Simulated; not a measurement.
Consider the atomization: `[F][Zn][N]([SiH3])[SiH3]` → F• + 6 H• + N• + 2 Si• + Zn (atom).

Computed with an electronic-structure code on PBE0-D4/def2-TZVP structures; ΔE is electronic, products minus reactants. CBS: MP2 limit from def2 TZ/QZ plus the TZ coupled-cluster correction, frozen cores. This one scheme is used for every species, atoms too. For atomizations the MP2-based limit and the directly extrapolated one differ by several kJ/mol either way, and by 10 to 25 for some Ge, Se and Sn compounds, so smaller differences from it don't rank the levels. DFT in def2-TZVPP. B3LYP here is the variant with VWN-RPA as its local correlation; programs differ in this. HSE06 is defined as in plane-wave codes. Open shells (•) are unrestricted, without spin–orbit coupling. Spin–orbit coupling would lower the free atoms: a little for F, Si. Scalar relativity is left out up to krypton. One conformer a species, not always the lowest.

`[F][Zn][N]([SiH3])[SiH3]`:

Cartesian coordinates in Å:
```
F -0.156 -3.054 2.237
Zn -0.084 -1.651 1.209
N -0.010 -0.189 0.139
Si -1.229 1.020 0.319
Si 1.277 -0.080 -1.008
H -0.646 2.337 0.697
H -2.006 1.211 -0.937
H -2.164 0.586 1.396
H 2.127 -1.297 -0.876
H 2.125 1.121 -0.771
H 0.766 -0.006 -2.405
```

| level | ΔE (kJ/mol) | difference from CCSD(T)/CBS |
| --- | --- | --- |
| PBE-D4 | 3267.4 | -38.6 |
| revPBE-D4 | 3199.4 | -106.6 |
| r2SCAN-D4 | 3286.2 | -19.8 |
| B97M-V | 3280.1 | -25.9 |
| PBE0-D4 | 3233.3 | -72.7 |
| r2SCANh-D4 | 3265.6 | -40.4 |
| r2SCAN0-D4 | 3237.3 | -68.7 |
| HSE06-D4 | 3235.0 | -71.0 |
| BHLYP-D4 | 3208.2 | -97.8 |
| ωB97X-V | 3328.8 | 22.8 |
| ωB97M-V | 3293.0 | -13.0 |
| B2PLYP | 3240.2 | -65.8 |
| PBE-QIDH | 3246.2 | -59.8 |
| PBE | 3239.9 | -66.1 |
| revPBE | 3124.6 | -181.4 |
| BLYP | 3187.4 | -118.6 |
| r2SCAN | 3279.5 | -26.5 |
| PBE0 | 3209.8 | -96.2 |
| B3LYP | 3222.7 | -83.3 |
| r2SCANh | 3258.4 | -47.6 |
| r2SCAN0 | 3229.3 | -76.7 |
| HSE06 | 3212.9 | -93.1 |
| BHLYP | 3170.8 | -135.2 |
| CAM-B3LYP | 3281.3 | -24.7 |
| LC-ωPBE | 3284.5 | -21.5 |
| HF/def2-SVP | 2350.4 | -955.6 |
| MP2/def2-SVP | 3077.6 | -228.4 |
| CCSD/def2-SVP | 3010.2 | -295.8 |
| CCSD(T)/def2-SVP | 3036.5 | -269.5 |
| HF/def2-TZVPP | 2383.1 | -922.9 |
| MP2/def2-TZVPP | 3244.9 | -61.1 |
| SCS-MP2/def2-TZVPP | 3256.3 | -49.7 |
| CCSD/def2-TZVPP | 3158.1 | -147.9 |
| CCSD(T)/def2-TZVPP | 3200.0 | -106.0 |
| HF/def2-QZVPP | 2402.8 | -903.2 |
| MP2/def2-QZVPP | 3312.6 | 6.6 |
| SCS-MP2/def2-QZVPP | 3331.7 | 25.7 |
| HF/CBS(def2) | 2405.6 | -900.4 |
| MP2/CBS(def2) | 3350.9 | 44.9 |
| CCSD/CBS(def2) | 3264.0 | -42.0 |
| CCSD(T)/CBS | 3306.0 | 0 |

Largest T1 diagnostic among the species: 0.017.

At CCSD(T), def2-SVP lies −269.5 kJ/mol from the extrapolated value and def2-TZVPP −106.0 kJ/mol: correlation converges slowly with the basis, and small sets miss more of it in the bonded molecule than in its fragments. From BLYP to BHLYP (50 % exact exchange), in def2-TZVPP and without D4, ΔE moves by −16.6 kJ/mol: exact exchange takes away binding that semilocal exchange gives to molecules.

Wall-clock times of runs on species here (11 atoms): revPBE-D4/def2-TZVPP single point, 1.6 s; LC-wPBE/def2-TZVPP single point, 2.5 s; r2SCAN-D4/def2-TZVPP single point, 3.4 s; r2SCAN0-D4/def2-TZVPP single point, 5 s; wB97M-V/def2-TZVPP single point, 10 s; PBE0-D4/def2-TZVP vibrational analysis, 2.6 min. They ran on 4 threads of Intel Xeon 6975P-C. The hosts were shared with other jobs. The program was a development build.
